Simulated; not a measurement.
AlH2(iPr) (C₃H₉Al). Total charge 0; singlet. Geometry r2SCAN-D4/def2-SVP.

```xyz
13

Al   -0.712   -0.692   -1.632
H    -1.028   -2.249   -1.775
H    -0.774    0.242   -2.923
C    -0.327    0.079    0.146
C     0.422    1.418    0.101
C     0.334   -0.907    1.121
H    -1.350    0.287    0.537
H    -0.076    2.156   -0.550
H     1.451    1.295   -0.280
H     0.508    1.869    1.107
H     0.417   -0.478    2.137
H    -0.226   -1.853    1.207
H     1.360   -1.166    0.804
```

(1) Estimate the orbital energies around the gap (eV) with PBE-D4/def2-TZVP, revPBE-D4/def2-TZVP, r2SCAN-D4/def2-TZVPD, PBE0-D4/def2-TZVP, ωB97X-V/def2-TZVP.

## Answers

(1) 
```csv
orbital,PBE-D4/def2-TZVP,revPBE-D4/def2-TZVP,r2SCAN-D4/def2-TZVPD,PBE0-D4/def2-TZVP,ωB97X-V/def2-TZVP
HOMO−9,-13.98,-13.97,-14.70,-16.02,-18.88
HOMO−8,-10.90,-10.85,-11.32,-12.53,-15.25
HOMO−7,-10.69,-10.63,-11.09,-12.30,-14.99
HOMO−6,-9.73,-9.68,-10.10,-11.25,-13.82
HOMO−5,-9.21,-9.16,-9.54,-10.67,-13.34
HOMO−4,-9.15,-9.12,-9.51,-10.65,-13.22
HOMO−3,-8.13,-8.09,-8.42,-9.52,-11.97
HOMO−2,-8.04,-8.01,-8.34,-9.41,-11.86
HOMO−1,-6.99,-6.97,-7.32,-8.27,-10.75
HOMO,-5.99,-5.95,-6.21,-7.19,-9.53
LUMO,-2.15,-2.03,-1.80,-1.37,0.49
LUMO+1,-0.10,0.00,0.19,0.68,2.48
LUMO+2,0.66,0.75,0.83,1.46,3.30
LUMO+3,1.03,1.11,1.17,1.81,3.63
LUMO+4,1.12,1.18,1.20,1.87,3.67
LUMO+5,1.62,1.67,1.57,2.46,4.34
```

Wall time of the runs with 13 atoms in the input: revPBE-D4/def2-TZVP single point, 0.8 s; PBE-D4/def2-TZVP single point, 0.95 s; PBE0-D4/def2-TZVP single point, 1 s; r2SCAN-D4/def2-TZVPD single point, 1.9 s; wB97X-V/def2-TZVP single point, 2.6 s. They ran on 4 threads of Intel Xeon 6975P-C. The times give a sense of scale, and aren't a controlled comparison. The hosts were shared with other jobs. The program was a development build.
